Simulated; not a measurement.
## Abstraction of Cl: CH2BrCl + CH2I → CH2Br + CH2ClI

Species: CH2BrCl (bromochloromethane) `ClCBr`, singlet; CH2I `[CH2]I`, doublet; CH2Br `[CH2]Br`, doublet; CH2ClI (chloroiodomethane) `ClCI`, singlet. A radical takes Cl: the energy is the difference in strength between two C–Cl bonds in different surroundings.

Shapes, held fixed at every level: PBE0-D4/def2-TZVP. Programs: an electronic-structure code. The zero-point and thermal change to 298 K, harmonic and unscaled (PBE0-D4/def2-TZVP), is -0.1 kJ/mol.

```
             level                    kind  ΔH(298 K) (kJ/mol)  less CCSD(T)/def2-TZVPP core time (sum over the molecules)
       HF/def2-SVP            Hartree–Fock                +0.4                     -1.8                                  –
  SPW92/def2-TZVPP                     LDA                +1.6                     -0.6                              7.6 s
wB97M-V/def2-TZVPP  range-separated hybrid                +1.3                     -0.9                               54 s
wB97X-V/def2-TZVPP  range-separated hybrid                +1.3                     -0.9                               43 s
 B2PLYP/def2-TZVPP           double hybrid                +1.0                     -1.2                               26 s
   CCSD/def2-TZVPP   coupled cluster or CI                +2.4                     +0.2                                  –
CCSD(T)/def2-TZVPP   coupled cluster or CI                +2.2                      0.0                            1.9 min
```

The highest level, CCSD(T)/def2-TZVPP, gives ΔH(298 K) = +2.2 kJ/mol; the levels span +0.4 to +2.4. That is about zero within the method's error. The column of differences is taken from that level and isn't an error. No measured value is set beside it here. Open shells run unrestricted unless RO is named. For atoms past krypton def2 sets carry core potentials with scalar relativity. Relativity is left out for Br unless named. Correlated rows may include outer-core shells of Br, I, which these sets cover unevenly. Core time is wall time times threads, on shared x86 and Arm servers, and rough.

Time and hardware: 28 timed runs behind this (inputs of 4 to 5 atoms) needed 0.45 to 27 s of wall time each (median 3.3 s), on 2 to 4 threads of Arm Neoverse V1 or Arm Neoverse V2 (where recorded). Of these: CCSD(T)/def2-SVP single point (4 runs), 0.6 to 2.5 s each; wB97X-V/def2-TZVPP single point (4 runs), 2.7 to 6 s each; wB97M-V/def2-TZVPP single point (4 runs), 3.8 to 6 s each; CCSD(T)/def2-TZVPP single point (4 runs), 4.9 to 19 s each; PBE0-D4/def2-TZVP vibrational analysis (4 runs), 15 to 27 s each. This isn't a like-for-like benchmark. Some hosts were shared, so the times are rough. The program was a development build.
